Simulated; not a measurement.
The dysprosium ion Dy40+, configuration [Ne] 3s1 3p6 3d9 (not the ground configuration). All-electron calculation, Dirac Kohn-Sham, BLYP, spin-unpolarised, spherical densities, point nucleus; open shells fill j = l - 1/2 first. Program: a radial shooting solver on a logarithmic mesh with Libxc functionals.

Spin-orbit splittings of the eigenvalues, e(l+1/2) - e(l-1/2), with zeta = 2 splitting/(2l+1) and mean radii in bohr:

shell,occ.,splitting (eV),zeta (eV),<r> j=l-1/2,<r> j=l+1/2
2p,6,807.1,538.1,0.07408,0.08107
3p,6,180.0,120.0,0.2162,0.2282
3d,9,40.49,16.19,0.1998,0.2035

Timing: the calculation behind this took 0.09 s (wall time) on one thread (processor not recorded).
